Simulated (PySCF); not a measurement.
# Telling isomers of C₆H₈P₂ apart by NMR

[PySCF 2.14: geometry: GFN2-xTB; PBE0/pcSseg-1 with gauge-including orbitals; one conformer; no relativistic terms; fast rotation and ring inversion assumed for equivalent nuclei; gas phase]

Scale: ¹H (31.72 ppm), ¹³C (186.93 ppm) vs TMS (reference shieldings calculated alike). Splittings of carbon signals by F and P are missing where no couplings were computed. Where no couplings were computed, multiplicities follow the n + 1 count of equivalent neighbours, and m marks all less simple cases (inequivalent or close neighbours, rings, F or P nearby). Shifts are as computed. Against solution values, carbons near 30 ppm lie about +3 ppm off and those near 130 ppm about +5 ppm. Of 1211 compounds with measured shifts, 218 miss one by over three times the rms of a fit or turn the order of signals round; such compounds aren't used in these exercises.

(1) Tabulate the signals of `CCc1ccpcp1`, `Cc1cpcpc1C`, `Pc1ccccc1P` and their relative energies.

(2) What is the quickest way to tell Cc1cpcpc1C from Pc1ccccc1P?

(3) What is the quickest way to tell CCc1ccpcp1 from Pc1ccccc1P?

(4) What is the quickest way to tell CCc1ccpcp1 from Cc1cpcpc1C?

Answers

(1) 
| SMILES | carbon types | δC | δH | E rel. (kcal/mol) |
| --- | --- | --- | --- | --- |
| CCc1ccpcp1 | 1×C 3×CH 1×CH2 1×CH3 | 197.0, 186.8, 162.9, 138.5, 40.6, 26.3 | 10.96 (m, 1H), 9.41 (m, 1H), 8.36 (m, 1H), 3.19 (m, 2H), 1.33 (t, 3H) | 1.5 |
| Cc1cpcpc1C | 2×C 2×CH 2×CH3 | 194.2, 175.8, 164.5, 147.3, 29.4, 28.7 | 10.70 (m, 1H), 9.24 (m, 1H), 2.91 (m, 3H), 2.68 (s, 3H) | 0.0 |
| Pc1ccccc1P | 2×C 4×CH | 142.7, 137.9, 134.2 | 7.71 (m, 2H), 7.42 (m, 2H), 4.12 (m, 4H) | 8.0 |

Energies are electronic energies at PBE0/pcSseg-1 on these geometries, without zero-point or thermal terms, each for the one conformer computed, which needn't be the lowest.

(2) Count the carbon signals: 6 against 3. The first has a methyl carbon on an aromatic ring (CH3) at 29.4 ppm, the second an aromatic CH at 134.2 ppm. Their most deshielded carbons lie at 194.2 and 142.7 ppm. In the proton spectra the most deshielded non-exchanging signals are 10.70 (m, 1H) and 7.71 (m, 2H).

(3) Count the carbon signals: 6 against 3. The first has an sp3 CH2 on an aromatic ring at 40.6 ppm, the second a substituted aromatic carbon (C) at 142.7 ppm. Their most deshielded carbons lie at 197.0 and 142.7 ppm. In the proton spectra the most deshielded non-exchanging signals are 10.96 (m, 1H) and 7.71 (m, 2H).

(4) Both give the same number of carbon signals, but DEPT or the intensities differ. The first has an sp3 CH2 on an aromatic ring at 40.6 ppm, the second a substituted aromatic carbon (C) at 147.3 ppm. Their most deshielded carbons lie at 197.0 and 194.2 ppm.

Cost: 3 timed runs behind this (PBE0/pcSseg-1 NMR shielding; inputs of 16 atoms) took 47 s to 1.8 min of wall time each, on one thread (processor not recorded).
